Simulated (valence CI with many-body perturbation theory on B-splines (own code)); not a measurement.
# Bh25+: electric-dipole lines

Calculated by configuration interaction combined with many-body perturbation theory (CI+MBPT): four valence electrons over a frozen Dirac-Fock core [Xe] 4f14 5d10, a basis of 7 s, 7 p, 7 d, 7 f, 4 g, 2 h functions for each j, with the one-electron correlation potential Σ1, the two-electron term Σ2, the three-electron term Σ3, Breit, model QED; selected CI, second order for the rest, scaled by the run's own slope (own B-spline code, finite nucleus).

No measured levels were compared; by estimate terms of the open shell hold to a few per cent of their energy, and close levels can change places; configurations with another count of f electrons can be misplaced by thousands of cm⁻¹. The start configuration was taken from a lighter ion of the sequence.

Lines 1 to 50 of 537 in falling wavelength, among levels below 37.437 eV, chosen from the strongest by gf and those to the six lowest levels. Wavelengths and rates use the calculated energies, so an error of 2000 cm⁻¹ moves a line at 794.3 nm by 16 % and its rate by three times that or more. Electric multipoles are in the length gauge, E1 and E2 with the static RPA response of the core. Weak lines are less certain than strong ones. Lines between different terms over intervals too small for the method are left out, as are lines whose strength nearly cancels. Where a level lies close to another of its J and parity, the split of strength between their lines is uncertain. The highest levels of a list are the least certain.

Levels are named by their leading jj configuration (3d3/2^4 stands for four electrons in 3d with j = 3/2), which in mixed levels can hold well under half, so a name can repeat and another be missing. Letters in brackets count levels of one name in rising energy.

| λ vac (nm) | Upper | Lower | A (s⁻¹) | S (a.u.) |
| --- | --- | --- | --- | --- |
| 794.3 | (5f5/2^3 6s) J=4 | (5f5/2^2 6s^2) J=4 | 1.27e+02 | 2.82e-04 |
| 532.0 | (5f5/2^2 5f7/2^2) J=4 [c] | (5f5/2 5f7/2^2 6s) J=3 [d] | 1.93e+03 | 1.29e-03 |
| 481.2 | (5f5/2^2 5f7/2^2) J=9 | (5f5/2 5f7/2^2 6s) J=8 [b] | 1.39e+03 | 1.45e-03 |
| 472.0 | (5f5/2^3 5f7/2) J=3 [a] | (5f5/2^2 5f7/2 6s) J=3 [d] | 3.45e+03 | 1.25e-03 |
| 461.1 | (5f5/2^2 5f7/2^2) J=8 [b] | (5f5/2 5f7/2^2 6s) J=8 [b] | 1.56e+03 | 1.29e-03 |
| 450.6 | (5f5/2 5f7/2 6s^2) J=5 | (5f5/2^3 6s) J=5 | 4.58e+02 | 2.27e-04 |
| 397.2 | (5f5/2^3 6s) J=1 | (5f5/2^2 6s^2) J=2 | 8.47e+03 | 7.86e-04 |
| 359.7 | (5f5/2 5f7/2^3) J=3 [d] | (5f7/2^3 6s) J=3 [b] | 4.98e+03 | 8.01e-04 |
| 349.7 | (5f5/2^2 5f7/2^2) J=9 | (5f5/2 5f7/2^2 6s) J=9 | 3.01e+03 | 1.21e-03 |
| 339.0 | (5f5/2^2 5f7/2^2) J=8 [b] | (5f5/2 5f7/2^2 6s) J=9 | 2.11e+03 | 6.90e-04 |
| 334.5 | (5f5/2^3 6s) J=2 [a] | (5f5/2^2 6s^2) J=2 | 9.31e+03 | 8.60e-04 |
| 333.9 | (5f5/2 5f7/2 6s^2) J=2 | (5f5/2^3 6s) J=2 [a] | 2.41e+03 | 2.22e-04 |
| 332.2 | (5f5/2 5f7/2 6s^2) J=4 | (5f5/2^3 6s) J=5 | 2.92e+03 | 4.76e-04 |
| 330.9 | (5f5/2^2 5f7/2 6s) J=6 [c] | (5f5/2 5f7/2 6s^2) J=6 | 7.66e+03 | 1.78e-03 |
| 325.5 | (5f5/2^3 5f7/2) J=3 [b] | (5f5/2^2 5f7/2 6s) J=2 [c] | 6.17e+03 | 7.35e-04 |
| 322.5 | (5f5/2^3 5f7/2) J=8 | (5f5/2^2 5f7/2 6s) J=7 [b] | 3.63e+03 | 1.02e-03 |
| 318.2 | (5f5/2^3 5f7/2) J=5 [b] | (5f5/2^2 5f7/2 6s) J=5 [d] | 5.34e+03 | 9.35e-04 |
| 308.0 | (5f5/2^3 5f7/2) J=4 [a] | (5f5/2^2 5f7/2 6s) J=4 [b] | 4.66e+03 | 6.05e-04 |
| 297.1 | (5f5/2^2 5f7/2^2) J=3 [f] | (5f5/2 5f7/2^2 6s) J=3 [e] | 1.18e+04 | 1.07e-03 |
| 292.9 | (5f5/2 5f7/2^3) J=5 [a] | (5f7/2^3 6s) J=4 [a] | 6.36e+03 | 8.67e-04 |
| 290.8 | (5f5/2^3 5f7/2) J=4 [b] | (5f5/2^2 5f7/2 6s) J=4 [d] | 1.15e+04 | 1.26e-03 |
| 258.6 | (5f5/2^2 5f7/2^2) J=4 [b] | (5f5/2 5f7/2^2 6s) J=5 [c] | 1.39e+04 | 1.06e-03 |
| 258.3 | (5f5/2^2 5f7/2^2) J=5 [f] | (5f5/2 5f7/2^2 6s) J=4 [g] | 1.21e+04 | 1.14e-03 |
| 257.5 | (5f5/2^2 5f7/2 6s) J=5 [d] | (5f5/2 5f7/2 6s^2) J=6 | 9.59e+03 | 8.89e-04 |
| 256.3 | (5f5/2^3 5f7/2) J=8 | (5f5/2^2 5f7/2 6s) J=8 | 6.56e+03 | 9.27e-04 |
| 253.9 | (5f5/2^3 5f7/2) J=3 [a] | (5f5/2^2 5f7/2 6s) J=2 [b] | 8.88e+03 | 5.02e-04 |
| 253.8 | (5f5/2 5f7/2 6s^2) J=1 | (5f5/2^3 6s) J=2 [a] | 8.40e+03 | 2.03e-04 |
| 251.1 | (5f5/2^3 5f7/2) J=3 [b] | (5f5/2^2 5f7/2 6s) J=3 [b] | 1.07e+04 | 5.84e-04 |
| 250.1 | (5f5/2 5f7/2^3) J=3 [d] | (5f5/2 5f7/2^2 6s) J=3 [f] | 1.05e+04 | 5.67e-04 |
| 249.9 | (5f5/2^3 5f7/2) J=4 [b] | (5f5/2^2 5f7/2 6s) J=5 [d] | 1.61e+04 | 1.11e-03 |
| 249.7 | (5f5/2^3 5f7/2) J=5 [b] | (5f5/2^2 5f7/2 6s) J=6 [c] | 2.50e+04 | 2.12e-03 |
| 249.2 | (5f5/2 5f7/2^3) J=6 [a] | (5f7/2^3 6s) J=6 | 6.93e+03 | 6.88e-04 |
| 243.7 | (5f5/2^2 5f7/2^2) J=8 [c] | (5f7/2^3 6s) J=8 | 1.08e+04 | 1.31e-03 |
| 242.5 | (5f5/2 5f7/2 6s^2) J=4 | (5f5/2^3 6s) J=4 | 1.31e+03 | 8.31e-05 |
| 237.0 | (5f5/2 5f7/2^3) J=3 [d] | (5f5/2 5f7/2^2 6s) J=2 [f] | 1.16e+04 | 5.32e-04 |
| 235.9 | (5f5/2^2 5f7/2^2) J=3 [f] | (5f5/2 5f7/2^2 6s) J=4 [f] | 3.38e+04 | 1.53e-03 |
| 235.7 | (5f5/2 5f7/2^3) J=5 [a] | (5f7/2^3 6s) J=5 [a] | 6.71e+03 | 4.77e-04 |
| 230.2 | (5f5/2 5f7/2^2 6s) J=7 [c] | (5f7/2^2 6s^2) J=6 | 1.36e+04 | 1.23e-03 |
| 228.6 | (5f5/2^2 5f7/2^2) J=6 [c] | (5f5/2 5f7/2^2 6s) J=7 [c] | 6.07e+03 | 4.65e-04 |
| 221.4 | (5f7/2^4) J=2 | (5f5/2 5f7/2^2 6s) J=2 [f] | 1.81e+04 | 4.84e-04 |
| 219.3 | (5f5/2^3 6s) J=3 | (5f5/2^2 6s^2) J=2 | 6.29e+03 | 2.29e-04 |
| 218.7 | (5f7/2^4) J=4 | (5f7/2^3 6s) J=3 [b] | 1.32e+04 | 6.12e-04 |
| 214.2 | (5f5/2 5f7/2^3) J=2 [b] | (5f7/2^3 6s) J=3 [a] | 1.83e+04 | 4.44e-04 |
| 212.5 | (5f5/2^3 5f7/2) J=4 [c] | (5f5/2^2 5f7/2 6s) J=4 [d] | 3.32e+04 | 1.41e-03 |
| 212.4 | (5f5/2^4) J=2 | (5f5/2^3 6s) J=2 [a] | 4.02e+04 | 9.51e-04 |
| 212.2 | (5f5/2 5f7/2^3) J=6 [c] | (5f7/2^3 6s) J=5 [b] | 2.49e+04 | 1.53e-03 |
| 210.7 | (5f5/2 5f7/2^2 6s) J=2 [a] | (5f5/2 5f7/2 6s^2) J=1 | 4.22e+04 | 9.74e-04 |
| 205.9 | (5f5/2^2 5f7/2^2) J=5 [b] | (5f5/2 5f7/2^2 6s) J=5 [a] | 1.24e+04 | 5.89e-04 |
| 205.1 | (5f5/2^2 5f7/2^2) J=6 [b] | (5f5/2 5f7/2^2 6s) J=5 [b] | 1.83e+04 | 1.01e-03 |
| 204.9 | (5f5/2^3 5f7/2) J=4 [b] | (5f5/2^2 5f7/2 6s) J=5 [c] | 3.23e+04 | 1.23e-03 |

The run behind this needed 8.8 min of wall time on one thread of Intel Xeon at 2.3 GHz. The host was shared with other jobs, which can slow a run.
